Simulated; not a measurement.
The aim was a calculation of C$_{6}$H$_{15}$Sb (SMILES C[CH2][Sb]([CH2]C)[CH2]C), singlet, at a GFN2-xTB geometry (all electrons, no relativity) with WB97X/STO-3G.

The input:
Input:
```yaml
crystal:
  periodic: [false, false, false]
  atoms:
    - {symbol: Sb, position_ang: [0.10725866, -0.11992586, 0.76648752]}
    - {symbol: C, position_ang: [1.54951980, 1.07996593, -0.40079395]}
    - {symbol: C, position_ang: [1.00271374, 1.77588551, -1.62910883]}
    - {symbol: H, position_ang: [2.35757154, 0.40144392, -0.67203637]}
    - {symbol: H, position_ang: [1.95854869, 1.81702031, 0.28963567]}
    - {symbol: H, position_ang: [0.20323341, 2.46435250, -1.36330783]}
    - {symbol: H, position_ang: [0.61710146, 1.06069098, -2.35216813]}
    - {symbol: H, position_ang: [1.79135588, 2.35067076, -2.11630374]}
    - {symbol: C, position_ang: [-1.70727896, 0.29572666, -0.39706196]}
    - {symbol: C, position_ang: [-2.46373290, 1.49753350, 0.13356073]}
    - {symbol: H, position_ang: [-2.32837749, -0.59713445, -0.33110177]}
    - {symbol: H, position_ang: [-1.43650173, 0.44852646, -1.43899622]}
    - {symbol: H, position_ang: [-1.84866152, 2.39467661, 0.09127606]}
    - {symbol: H, position_ang: [-2.76177569, 1.34168515, 1.16895600]}
    - {symbol: H, position_ang: [-3.36318921, 1.67643585, -0.45586106]}
    - {symbol: C, position_ang: [0.53808374, -2.02815977, -0.24125513]}
    - {symbol: C, position_ang: [0.50131655, -1.98731332, -1.75422246]}
    - {symbol: H, position_ang: [-0.18763673, -2.74775464, 0.13627530]}
    - {symbol: H, position_ang: [1.52224383, -2.34231202, 0.10512045]}
    - {symbol: H, position_ang: [1.23479501, -1.28420270, -2.14251806]}
    - {symbol: H, position_ang: [-0.48445736, -1.69856902, -2.11212692]}
    - {symbol: H, position_ang: [0.73182667, -2.97114164, -2.16441740]}
basis:
  gaussian:
    orbitals: STO-3G
hamiltonian:
  xc: {name: wB97X}
total_charge: 1
```

Output, abridged:

```
Functional definition: wB97X
923 factors; integrals over basis functions are off by at most 5.0e-5 eV
322 factors; integrals over basis functions are off by at most 1.9e-6 eV
mean field evaluation 1: about -176553.3668 eV, gradient 1.1e1 eV
mean field evaluation 2: about -176553.1962 eV, gradient 1.1e1 eV
mean field evaluation 4: about -176553.8594 eV, gradient 1.8e0 eV
mean field evaluation 8: about -176553.8698 eV, gradient 5.7e-2 eV
mean field evaluation 16: about -176208.3276 eV, gradient 1.5e2 eV
mean field -176553.86986157 eV, -6488.2350449013 hartree, gradient 3.9e-5 eV, S^2 0.750000; 0 other end points of the search recorded, 0 dependent functions left out
reference -176553.86983458 eV, -6488.2350439095 hartree; 51, 50 occupied and 21, 22 virtual orbitals, 923 factors
Total energy: -176553.86983458 eV, -6488.2350439095 hartree
```

Why isn't this the intended calculation, and what should change?

The charge was typed as 1. The run ends without an error, but with the wrong result: -6488.23504 Eh against -6488.46443 Eh for the correct input (143.9 kcal/mol). Signs: <S^2> 0.75 in place of 0.00. Mend: total_charge 0.
```diff
   xc: {name: wB97X}
-total_charge: 1
```
